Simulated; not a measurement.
Program: an electronic-structure code.

input.yaml

```yaml
crystal:
  periodic: [false, false, false]
  atoms:
    - { symbol: Al, position_ang: [-0.000359, 0.000108, -0.606445] }
    - { symbol: H, position_ang: [-6.6e-05, 0.000135, 0.965383] }
    - { symbol: Cl, position_ang: [1.791356, 7.3e-05, -1.684491] }
    - { symbol: Cl, position_ang: [-1.792451, 8.7e-05, -1.683868] }
    - { symbol: Si, position_ang: [0.001574, -0.000318, 4.242568] }
    - { symbol: H, position_ang: [-0.766645, -1.193906, 4.694567] }
    - { symbol: H, position_ang: [1.417305, -0.066954, 4.701011] }
    - { symbol: H, position_ang: [-0.650713, 1.260775, 4.693472] }
magnetization:
  spin_polarized: true
  initial_magnetization: 2
basis:
  gaussian: { orbitals: "6-31G*" }
hamiltonian:
  xc: pbe0
  dispersion: d4
neb:
  order_check: false
  images: 9
  f_tol: 0.05
  max_iterations: 8
  final_atoms:
    - { symbol: Al, position_ang: [0.00012368, -9.247e-05, -0.66994425] }
    - { symbol: H, position_ang: [0.0013146, -0.00018959, 2.41311572] }
    - { symbol: Cl, position_ang: [1.81281125, 0.0001059, -1.7579783] }
    - { symbol: Cl, position_ang: [-1.81353972, 0.00011666, -1.75636618] }
    - { symbol: Si, position_ang: [0.00021192, -3.962e-05, 3.90794575] }
    - { symbol: H, position_ang: [-0.75943351, -1.1822128, 4.39462639] }
    - { symbol: H, position_ang: [1.40314677, -0.06624225, 4.39636061] }
    - { symbol: H, position_ang: [-0.644634, 1.24855418, 4.39443727] }
  initial_path:
    images:
      - { positions_ang: [[-0.000359, 0.000108, -0.606445], [-6.6e-05, 0.000135, 0.965383], [1.791356, 7.3e-05, -1.684491], [-1.792451, 8.7e-05, -1.683868], [0.001574, -0.000318, 4.242568], [-0.766645, -1.193906, 4.694567], [1.417305, -0.066954, 4.701011], [-0.650713, 1.260775, 4.693472]] }
      - { positions_ang: [[-0.00027507, 8.384e-05, -0.48515607], [-5.211e-05, 0.00010786, 1.13430633], [1.81934398, 5.43e-05, -1.57058067], [-1.82018162, 6.561e-05, -1.57010668], [0.00124877, -0.00025219, 4.10805432], [-0.76204955, -1.18674192, 4.56713037], [1.40877049, -0.06654038, 4.5722975], [-0.64680388, 1.25322288, 4.5662519]] }
      - { positions_ang: [[-0.00019114, 5.968e-05, -0.36386715], [-3.822e-05, 8.072e-05, 1.30322965], [1.84733195, 3.56e-05, -1.45667034], [-1.84791225, 4.421e-05, -1.45634536], [0.00092353, -0.00018638, 3.97354065], [-0.75745409, -1.17957784, 4.43969374], [1.40023597, -0.06612675, 4.443584], [-0.64289476, 1.24567076, 4.43903181]] }
      - { positions_ang: [[-0.00010721, 3.553e-05, -0.24257822], [-2.433e-05, 5.358e-05, 1.47215298], [1.87531993, 1.69e-05, -1.34276001], [-1.87564287, 2.282e-05, -1.34258404], [0.0005983, -0.00012057, 3.83902697], [-0.75285864, -1.17241376, 4.31225712], [1.39170146, -0.06571313, 4.3148705], [-0.63898564, 1.23811864, 4.31181171]] }
      - { positions_ang: [[-2.328e-05, 1.137e-05, -0.1212893], [-1.044e-05, 2.644e-05, 1.6410763], [1.9033079, -1.8e-06, -1.22884968], [-1.9033735, 1.43e-06, -1.22882272], [0.00027307, -5.476e-05, 3.7045133], [-0.74826318, -1.16524967, 4.18482049], [1.38316694, -0.06529951, 4.186157], [-0.63507651, 1.23056651, 4.18459161]] }
      - { positions_ang: [[6.065e-05, -1.279e-05, -3.7e-07], [3.45e-06, -7.0e-07, 1.80999963], [1.93129588, -2.05e-05, -1.11493935], [-1.93110412, -1.997e-05, -1.1150614], [-5.216e-05, 1.105e-05, 3.56999962], [-0.74366773, -1.15808559, 4.05738386], [1.37463243, -0.06488589, 4.0574435], [-0.63116739, 1.22301439, 4.05737151]] }
      - { positions_ang: [[7.325e-05, -2.873e-05, -0.13398915], [0.00026568, -3.848e-05, 1.93062284], [1.90759895, 4.78e-06, -1.24354714], [-1.90759124, 7.36e-06, -1.24332236], [6.5e-07, 9.2e-07, 3.63758885], [-0.74682088, -1.16291103, 4.12483237], [1.3803353, -0.06515716, 4.12522692], [-0.63386071, 1.22812235, 4.12478467]] }
      - { positions_ang: [[8.586e-05, -4.466e-05, -0.26797793], [0.00052791, -7.626e-05, 2.05124606], [1.88390203, 3.006e-05, -1.37215493], [-1.88407836, 3.468e-05, -1.37158331], [5.347e-05, -9.22e-06, 3.70517807], [-0.74997404, -1.16773647, 4.19228087], [1.38603816, -0.06542843, 4.19301034], [-0.63655403, 1.23323031, 4.19219782]] }
      - { positions_ang: [[9.847e-05, -6.06e-05, -0.4019667], [0.00079014, -0.00011404, 2.17186928], [1.8602051, 5.534e-05, -1.50076272], [-1.86056548, 6.201e-05, -1.49984427], [0.00010629, -1.935e-05, 3.7727673], [-0.75312719, -1.17256191, 4.25972938], [1.39174103, -0.06569971, 4.26079377], [-0.63924735, 1.23833826, 4.25961097]] }
      - { positions_ang: [[0.00011108, -7.653e-05, -0.53595548], [0.00105237, -0.00015181, 2.2924925], [1.83650817, 8.062e-05, -1.62937051], [-1.8370526, 8.934e-05, -1.62810523], [0.0001591, -2.949e-05, 3.84035652], [-0.75628035, -1.17738736, 4.32717788], [1.3974439, -0.06597098, 4.32857719], [-0.64194068, 1.24344622, 4.32702412]] }
      - { positions_ang: [[0.00012368, -9.247e-05, -0.66994425], [0.0013146, -0.00018959, 2.41311572], [1.81281125, 0.0001059, -1.7579783], [-1.81353972, 0.00011666, -1.75636618], [0.00021192, -3.962e-05, 3.90794575], [-0.75943351, -1.1822128, 4.39462639], [1.40314677, -0.06624225, 4.39636061], [-0.644634, 1.24855418, 4.39443727]] }
```

Command:

```bash
$ dft run input.yaml --threads 2 --pin off --max-ram 3072MiB --backend cpu --events-out ev --progress --plain --runs-dir out
```

What does the program answer?

The program refused the input.

```
Error: a molecule whose nuclei and cores have a total charge of 65 cannot have a net charge of 0 together with 2 unpaired electrons
```

The PBE0-D4/6-31G* path search behind this (8 atoms in its input) lasted 0.03 s of wall time on 2 threads of Intel Xeon Platinum 8375C (Ice Lake). The host was shared, so the time is rough. The program was a development build.
